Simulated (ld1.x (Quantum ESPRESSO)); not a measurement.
**Pseudopotential generation for zinc (Zn): TM, PBE, scalar-relativistic.**

ld1.x (Quantum ESPRESSO) 7.5 was run on this input:

```
&input
   title='Zn', zed=30., rel=1, dft='PBE', iswitch=3,
   config='[Ar] 3d10 4s1 4p0',
   nld=3, rlderiv=1.30, eminld=-12.0, emaxld=5.0, deld=0.04
 /
 &inputp
   pseudotype=2, tm=.true., lloc=0,
   nlcc=.true., new_core_ps=.true., rcore=0.25,
   file_pseudopw='Zn.UPF', file_wfcaegen='ae.wfc', file_wfcncgen='nc.wfc', file_beta='beta', file_chi='chi'
 /
3
3P  2  1   6.00   0.00  0.30  0.30  0.0
3D  3  2  10.00   0.00  1.20  1.20  0.0
3S  1  0   2.00   0.00  0.85  0.85  0.0
 &test
   configts(1)='3s2 3p6 3d10 4s1 4p0'
 /
```

Command:

```bash
ld1.x < Zn.in > Zn.out
```

The program printed (shortened: banner, matrices, multipoles, cross overlaps and the repeated all-electron block are left out):

```
[... start of the log left out ...]

     s(1S/1S) =  1.000000  <r> =   0.0503  <r2> =    0.0034  r(max) =   0.0329
     s(2S/2S) =  1.000000  <r> =   0.2262  <r2> =    0.0604  r(max) =   0.1894
     s(2P/2P) =  1.000000  <r> =   0.1983  <r2> =    0.0482  r(max) =   0.1513
     s(3S/3S) =  1.000000  <r> =   0.6813  <r2> =    0.5366  r(max) =   0.5908
     s(3P/3P) =  1.000000  <r> =   0.7137  <r2> =    0.6021  r(max) =   0.5908
     s(3D/3D) =  1.000000  <r> =   0.8969  <r2> =    1.0766  r(max) =   0.5691
     s(4S/4S) =  1.000000  <r> =   2.4011  <r2> =    6.6447  r(max) =   1.9864
     s(4P/4P) =  1.000000  <r> =   3.1548  <r2> =   11.5875  r(max) =   2.5505

     ------------------------ End of All-electron run ------------------------

     --------------------- Generating NC pseudopotential ---------------------

      Generating local pot.: lloc=0, matching radius rcloc =   0.8500

      Computing core charge for nlcc:

       r > 0.25 : true rho core
      Core charge pseudized with two Bessel functions
      Integrated core pseudo-charge :   9.54

      Wfc   3P  rcut= 0.301  Using Troullier-Martins method

      Wfc   3D  rcut= 1.190  Using Troullier-Martins method

     ------------------- End of pseudopotential generation -------------------

     Computing logarithmic derivative in   1.30679

 %%%%%%%%%%%%%%%%%%%%%%%%%%%%%%%%%%%%%%%%%%%%%%%%%%%%%%%%%%%%%%%%%%%%%%%%%%%%%%
     Error in routine run_pseudo (1):
     Errors in PS-KS equation
 %%%%%%%%%%%%%%%%%%%%%%%%%%%%%%%%%%%%%%%%%%%%%%%%%%%%%%%%%%%%%%%%%%%%%%%%%%%%%%

     stopping ...
```

The run stopped because the pseudo-atom solver did not find the valence states with the expected number of nodes, which is the usual sign of a ghost state.

The run took about 1.1 s on one core of a shared server CPU.
